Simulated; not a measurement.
Input (B3LYP-D3(BJ)/def2-TZVP):

Input:
```yaml
crystal:
  periodic: [false, false, false]
  atoms:
    - {symbol: Au, position_ang: [0.00821311, -0.00525000, -0.72401690]}
    - {symbol: H, position_ang: [-0.02637718, 0.00612092, 0.71399438]}
basis:
  gaussian:
    orbitals: def2-TZVP
hamiltonian:
  xc: b3lyp
  dispersion: d3bj
relax: {f_tol: 0.002, max_steps: 150}
```

End of the output:

```
the calculation of the forces begins
reference -3710.91972842 eV, -136.3737846679 hartree; 10, 10 occupied and 36, 36 virtual orbitals, 465 factors
relax step   3: F+E_penalty+E_count = -3710.94171098 eV  Δ(F+E_penalty+E_count) = -4.343e-3 eV  max|allowed force component| = 2.751e-2 eV/Å  Δτ_max = 0.0101 Å  (25 SCF iters, accepted)
these checks for a lower state are left out or cut short: starts, cluster_reference, orbital_swaps, neighbouring_geometries, increment
integrals: 0.01 GiB planned
465 factors; integrals over basis functions are off by at most 2.9e-4 eV
mean field: 0.10 GiB planned
mean field -3710.91955436 eV, -136.3737782711 hartree, gradient 2.3e-5 eV, S^2 0.000000; 0 other end points of the search recorded, 0 dependent functions left out
the calculation of the forces begins
reference -3710.91973332 eV, -136.3737848479 hartree; 10, 10 occupied and 36, 36 virtual orbitals, 465 factors
relax step   4: F+E_penalty+E_count = -3710.94171629 eV  Δ(F+E_penalty+E_count) = -5.314e-6 eV  max|allowed force component| = 2.365e-2 eV/Å  Δτ_max = 0.0014 Å  (25 SCF iters, accepted)
these checks for a lower state are left out or cut short: starts, cluster_reference, orbital_swaps, neighbouring_geometries, increment
integrals: 0.01 GiB planned
465 factors; integrals over basis functions are off by at most 2.9e-4 eV
mean field: 0.10 GiB planned
mean field evaluation 32: about -3710.9199 eV, gradient 2.8e-1 eV
mean field -3710.91957018 eV, -136.3737788526 hartree, gradient 2.3e-5 eV, S^2 0.000000; 0 other end points of the search recorded, 0 dependent functions left out
the calculation of the forces begins
reference -3710.91974913 eV, -136.3737854289 hartree; 10, 10 occupied and 36, 36 virtual orbitals, 465 factors
relax step   5: F+E_penalty+E_count = -3710.94173191 eV  Δ(F+E_penalty+E_count) = -1.561e-5 eV  max|allowed force component| = 5.981e-5 eV/Å  Δτ_max = 0.0007 Å  (27 SCF iters, accepted)
integrals: 0.01 GiB planned
465 factors; integrals over basis functions are off by at most 2.9e-4 eV
mean field: 0.10 GiB planned
mean field -3710.91957018 eV, -136.3737788526 hartree, gradient 2.3e-5 eV, S^2 0.000000; 1 other end points of the search recorded, 0 dependent functions left out
the calculation of the forces begins
reference -3710.91974913 eV, -136.3737854289 hartree; 10, 10 occupied and 36, 36 virtual orbitals, 465 factors
Total energy: -3710.94191085 eV, -136.3745998571 hartree
Atom 0 at     0.009514    -0.005678    -0.778097 Å, force     0.000001    -0.000000    -0.000060 eV/Å
Atom 1 at    -0.027678     0.006549     0.768074 Å, force    -0.000001     0.000000     0.000060 eV/Å
Dipole moment:     0.006817    -0.002241    -0.283419 e Å
```
